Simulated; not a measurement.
# Molecular dynamics of NaH₁₃O₇

input.yaml

```yaml
accuracy: low
crystal:
  lattice:
    - [6.628223, 0.0, 0.0]
    - [0.0, 6.628223, 0.0]
    - [0.0, 0.0, 6.628223]
  atoms:
    - { symbol: O, position: [0.65561782, 0.6765538, 0.16980448] }
    - { symbol: H, position: [0.658543, 0.76626033, 0.05337003] }
    - { symbol: H, position: [0.55131317, 0.57674107, 0.14024335] }
    - { symbol: O, position: [0.83946232, 0.0584598, 0.00661402] }
    - { symbol: H, position: [0.86966325, 0.14511186, 0.12328335] }
    - { symbol: H, position: [0.80892644, 0.15381087, -0.1006704] }
    - { symbol: O, position: [0.274144, 0.44252851, 0.18406119] }
    - { symbol: H, position: [0.2145109, 0.55145282, 0.10367498] }
    - { symbol: H, position: [0.1615265, 0.35821155, 0.22954469] }
    - { symbol: O, position: [0.13780219, 0.74520241, 0.93216261] }
    - { symbol: H, position: [0.03443653, 0.84921371, 0.95839831] }
    - { symbol: H, position: [0.22790621, 0.80168703, 0.83007178] }
    - { symbol: O, position: [1.04063774, 0.21829329, 0.44222246] }
    - { symbol: H, position: [0.91104134, 0.29491671, 0.49084811] }
    - { symbol: H, position: [1.00909116, 0.07684604, 0.45236015] }
    - { symbol: O, position: [0.50962174, 0.76988766, 0.60353576] }
    - { symbol: H, position: [0.60766502, 0.65887849, 0.61965609] }
    - { symbol: H, position: [0.51867858, 0.79085637, 0.45888148] }
    - { symbol: Na, position: [0.39061252, 0.35896926, 0.50329615] }
    - { symbol: O, position: [0.72409301, 0.41777698, 0.52938712] }
    - { symbol: H, position: [0.75755277, 0.50851825, 0.42041849] }
basis:
  ecutwfc: 500.0
kpoints:
  mp_grid: { grid: [1, 1, 1] }
hamiltonian:
  xc: r2scan
  dispersion: d3bj
scf:
  occupations: { method: fermi_dirac, width: 0.02 }
  lower_state_search: "off"
md:
  timestep: 0.75
  n_steps: 40
  ensemble: nvt_langevin
  temperature: 250.0
  initial_velocities: maxwell_boltzmann
  seed: 796822
  friction: 0.02
```

Run as:

```bash
$ dft run input.yaml --threads 1 --pin off --max-ram 3072MiB --backend cpu --events-out ev --progress --plain --runs-dir out
```

It starts from a partly relaxed structure (largest force component 0.83 eV/Å).

Output, in part (step lines):

```
md step     0: t =     0.00 fs  T =   238.1 K  F+E_penalty+E_count = -5679.02776123 eV  E_kin = 0.646300 eV  (9 SCF iters)
md step     1: t =     0.75 fs  T =   237.5 K  F+E_penalty+E_count = -5678.97955181 eV  E_kin = 0.644706 eV  (8 SCF iters)
md step     2: t =     1.50 fs  T =   213.0 K  F+E_penalty+E_count = -5678.90655887 eV  E_kin = 0.578104 eV  (8 SCF iters)
md step     3: t =     2.25 fs  T =   184.4 K  F+E_penalty+E_count = -5678.86437659 eV  E_kin = 0.500634 eV  (8 SCF iters)
md step     4: t =     3.00 fs  T =   205.3 K  F+E_penalty+E_count = -5678.87131510 eV  E_kin = 0.557266 eV  (8 SCF iters)
md step     5: t =     3.75 fs  T =   222.2 K  F+E_penalty+E_count = -5678.89565830 eV  E_kin = 0.603169 eV  (6 SCF iters)
md step     6: t =     4.50 fs  T =   207.2 K  F+E_penalty+E_count = -5678.90246028 eV  E_kin = 0.562479 eV  (6 SCF iters)
md step     7: t =     5.25 fs  T =   204.6 K  F+E_penalty+E_count = -5678.87513645 eV  E_kin = 0.555282 eV  (6 SCF iters)
md step     8: t =     6.00 fs  T =   168.4 K  F+E_penalty+E_count = -5678.82222243 eV  E_kin = 0.456991 eV  (6 SCF iters)
md step     9: t =     6.75 fs  T =   171.6 K  F+E_penalty+E_count = -5678.80187662 eV  E_kin = 0.465702 eV  (7 SCF iters)
md step    10: t =     7.50 fs  T =   182.9 K  F+E_penalty+E_count = -5678.84437455 eV  E_kin = 0.496574 eV  (8 SCF iters)
md step    11: t =     8.25 fs  T =   199.2 K  F+E_penalty+E_count = -5678.89534296 eV  E_kin = 0.540682 eV  (6 SCF iters)
md step    12: t =     9.00 fs  T =   207.7 K  F+E_penalty+E_count = -5678.90298009 eV  E_kin = 0.563727 eV  (6 SCF iters)
md step    13: t =     9.75 fs  T =   195.3 K  F+E_penalty+E_count = -5678.87439212 eV  E_kin = 0.530113 eV  (6 SCF iters)
md step    14: t =    10.50 fs  T =   191.7 K  F+E_penalty+E_count = -5678.84167164 eV  E_kin = 0.520488 eV  (6 SCF iters)
md step    15: t =    11.25 fs  T =   196.0 K  F+E_penalty+E_count = -5678.82901552 eV  E_kin = 0.532065 eV  (6 SCF iters)
md step    16: t =    12.00 fs  T =   201.3 K  F+E_penalty+E_count = -5678.84333475 eV  E_kin = 0.546350 eV  (6 SCF iters)
md step    17: t =    12.75 fs  T =   211.0 K  F+E_penalty+E_count = -5678.87014001 eV  E_kin = 0.572728 eV  (6 SCF iters)
md step    18: t =    13.50 fs  T =   206.0 K  F+E_penalty+E_count = -5678.87056457 eV  E_kin = 0.559164 eV  (6 SCF iters)
md step    19: t =    14.25 fs  T =   191.1 K  F+E_penalty+E_count = -5678.81641257 eV  E_kin = 0.518738 eV  (6 SCF iters)
md step    20: t =    15.00 fs  T =   165.6 K  F+E_penalty+E_count = -5678.72868172 eV  E_kin = 0.449394 eV  (8 SCF iters)
md step    21: t =    15.75 fs  T =   147.1 K  F+E_penalty+E_count = -5678.66570892 eV  E_kin = 0.399300 eV  (7 SCF iters)
md step    22: t =    16.50 fs  T =   148.9 K  F+E_penalty+E_count = -5678.66688651 eV  E_kin = 0.404135 eV  (7 SCF iters)
md step    23: t =    17.25 fs  T =   172.0 K  F+E_penalty+E_count = -5678.72074063 eV  E_kin = 0.466876 eV  (7 SCF iters)
md step    24: t =    18.00 fs  T =   196.9 K  F+E_penalty+E_count = -5678.78367107 eV  E_kin = 0.534540 eV  (7 SCF iters)
md step    25: t =    18.75 fs  T =   222.1 K  F+E_penalty+E_count = -5678.82134584 eV  E_kin = 0.602777 eV  (6 SCF iters)
md step    26: t =    19.50 fs  T =   216.6 K  F+E_penalty+E_count = -5678.82498024 eV  E_kin = 0.587973 eV  (6 SCF iters)
md step    27: t =    20.25 fs  T =   190.9 K  F+E_penalty+E_count = -5678.81566565 eV  E_kin = 0.518223 eV  (6 SCF iters)
md step    28: t =    21.00 fs  T =   180.1 K  F+E_penalty+E_count = -5678.82420018 eV  E_kin = 0.488846 eV  (6 SCF iters)
md step    29: t =    21.75 fs  T =   185.0 K  F+E_penalty+E_count = -5678.86352653 eV  E_kin = 0.502267 eV  (7 SCF iters)
md step    30: t =    22.50 fs  T =   192.6 K  F+E_penalty+E_count = -5678.90900891 eV  E_kin = 0.522764 eV  (8 SCF iters)
md step    31: t =    23.25 fs  T =   204.6 K  F+E_penalty+E_count = -5678.91746073 eV  E_kin = 0.555513 eV  (6 SCF iters)
md step    32: t =    24.00 fs  T =   191.1 K  F+E_penalty+E_count = -5678.87558339 eV  E_kin = 0.518668 eV  (7 SCF iters)
md step    33: t =    24.75 fs  T =   177.1 K  F+E_penalty+E_count = -5678.83682973 eV  E_kin = 0.480671 eV  (6 SCF iters)
md step    34: t =    25.50 fs  T =   174.0 K  F+E_penalty+E_count = -5678.85803543 eV  E_kin = 0.472237 eV  (6 SCF iters)
md step    35: t =    26.25 fs  T =   200.6 K  F+E_penalty+E_count = -5678.91994006 eV  E_kin = 0.544533 eV  (6 SCF iters)
md step    36: t =    27.00 fs  T =   221.1 K  F+E_penalty+E_count = -5678.96778768 eV  E_kin = 0.600105 eV  (6 SCF iters)
md step    37: t =    27.75 fs  T =   211.8 K  F+E_penalty+E_count = -5678.96878205 eV  E_kin = 0.574847 eV  (6 SCF iters)
md step    38: t =    28.50 fs  T =   195.2 K  F+E_penalty+E_count = -5678.93601105 eV  E_kin = 0.529948 eV  (6 SCF iters)
md step    39: t =    29.25 fs  T =   182.3 K  F+E_penalty+E_count = -5678.90748404 eV  E_kin = 0.494851 eV  (6 SCF iters)
md step    40: t =    30.00 fs  T =   201.4 K  F+E_penalty+E_count = -5678.91348394 eV  E_kin = 0.546598 eV  (8 SCF iters)
```

The run went to its last step. The mean temperature of the second half is 24 % below the set value. A run of 0.03 ps of so small a system gives no equilibrium averages. Limits of this set-up: coarse k mesh, low accuracy level.

Mean squared displacements from the first frame to the last, about the centre of mass: O 0.02 Å², H 0.07 Å², Na 0.01 Å².

Last frame:

```xyz
21
Lattice="6.6282 0.0000 0.0000 0.0000 6.6282 0.0000 0.0000 0.0000 6.6282" Properties=species:S:1:pos:R:3
O 4.227 4.503 1.103
H 4.455 5.250 0.508
H 3.291 4.182 0.961
O 5.503 0.382 0.110
H 5.735 0.870 0.914
H 5.671 0.961 -0.594
O 1.859 3.051 1.226
H 1.349 3.593 0.602
H 1.174 2.451 1.704
O 0.936 4.812 6.003
H 0.396 5.631 6.183
H 1.575 5.092 5.314
O 6.930 1.546 2.930
H 5.797 2.062 3.264
H 6.763 0.611 2.925
O 3.249 5.081 3.962
H 4.024 4.506 4.070
H 3.378 5.448 3.067
Na 2.635 2.392 3.366
O 4.846 2.670 3.499
H 4.921 3.203 2.687
```

The run took 8.6 min on 1 thread of Arm Neoverse V1, on a shared host, peak memory 0.59 GiB.
